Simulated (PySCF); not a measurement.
**Correlation energy of F²⁺ (fluorine, charge +2)**

[He] 2s1 2p4, high-spin 4P determinant (an excited configuration). Computed with PySCF 2.14 in dyall-acv3z (15s9p4d2f, 76 functions), with the non-relativistic Hamiltonian (point nucleus). Frozen: nothing; 7 electrons correlated; the 5 highest virtual orbitals of each spin left out.

```csv
level,correlation energy (mhartree)
CCSD,-172.98
(T),-1.71
CCSD(T),-174.69
```

Diagnostics: T1 = 0.0028, D1 = 0.0066, largest double amplitude 0.044.

Problem. Is a single reference adequate?

Solution. Yes: T1 lies below 0.03 and no double amplitude reaches 0.07.
